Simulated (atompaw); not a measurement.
Cutoff test, Th, PAW (atompaw)

thorium, PAW, made with atompaw 4.2.0.5 (PBE, scalar-relativistic). Core [Xe] 4f14 5d10, reference 5f0 6s2 6p6 6d2 7s1.5 7p0 (charge +0.5). Waves: 6s (bound): rc 2.35 bohr; 7s (bound): rc 3.00 bohr; 6p (bound): rc 2.60 bohr; 7p (bound, empty): rc 3.00 bohr; 6d (bound): rc 3.00 bohr; 6d channel at 0.9 Ry: rc 3.00 bohr; 5f (bound, empty): rc 3.00 bohr; 5f channel at 2.7 Ry: rc 1.45 bohr. Local part: troulliermartins scheme with l = 4 at 0.5 Ry, radius 2.85 bohr. Core correction: smooth core density matched at 1.26 bohr. Augmentation charge: sinc compensation charge, radius 2.75 bohr; PAW radius 3.00 bohr; waves and projectors: custom polynom2 7 10 vanderbiltortho.

The pseudo-atom Hamiltonian at the reference potential is diagonalised in spherical Bessel functions j_l(qr) that vanish at 20 bohr, with q² up to the cutoff. All-electron valence levels (Ry): 6s -3.5846, 7s -0.5046, 6p -1.9265, 7p -0.2416, 6d -0.4242, 5f -0.4905.

Problem. How do the lowest levels (Ry) of each channel move with the cutoff, and are there ghosts?

Solution.

| cutoff (Ry) | s #1 | s #2 | s #3 | p #1 | p #2 | d #1 | f #1 | f #2 | Σ f·Δε (mRy) |
| --- | --- | --- | --- | --- | --- | --- | --- | --- | --- |
| 8 | -3.5752 | -0.5040 | -0.0993 | -1.8787 | -0.2396 | -0.4116 | -0.4737 | 0.0138 | 331.6 |
| 10 | -3.5790 | -0.5042 | -0.0993 | -1.9027 | -0.2409 | -0.4190 | -0.4745 | 0.0137 | 164.9 |
| 15 | -3.5840 | -0.5044 | -0.0997 | -1.9215 | -0.2412 | -0.4226 | -0.4872 | 0.0136 | 34.9 |
| 18 | -3.5843 | -0.5045 | -0.0998 | -1.9218 | -0.2414 | -0.4231 | -0.4880 | 0.0135 | 31.6 |
| 25 | -3.5844 | -0.5046 | -0.0998 | -1.9253 | -0.2415 | -0.4238 | -0.4895 | 0.0134 | 8.2 |
| 30 | -3.5845 | -0.5046 | -0.0998 | -1.9255 | -0.2415 | -0.4239 | -0.4899 | 0.0134 | 6.9 |
| 35 | -3.5845 | -0.5046 | -0.0998 | -1.9259 | -0.2415 | -0.4241 | -0.4901 | 0.0134 | 4.0 |
| 45 | -3.5846 | -0.5046 | -0.0998 | -1.9263 | -0.2415 | -0.4242 | -0.4904 | 0.0133 | 1.8 |
| 50 | -3.5846 | -0.5046 | -0.0998 | -1.9263 | -0.2415 | -0.4242 | -0.4904 | 0.0133 | 1.5 |
| 60 | -3.5846 | -0.5046 | -0.0998 | -1.9264 | -0.2416 | -0.4242 | -0.4905 | 0.0133 | 0.6 |
| 70 | -3.5846 | -0.5046 | -0.0998 | -1.9264 | -0.2416 | -0.4242 | -0.4905 | 0.0133 | 0.5 |
| 400 | -3.5846 | -0.5046 | -0.0998 | -1.9265 | -0.2416 | -0.4242 | -0.4905 | 0.0133 | 0.0 |

Result: no extra level below or beside the all-electron valence levels (s, p, d, f tested); 10 mRy is reached at 25 Ry and 1 mRy at 55 Ry.

Time and hardware: the atompaw run behind this took 16 s (wall time) on one thread (processor not recorded).
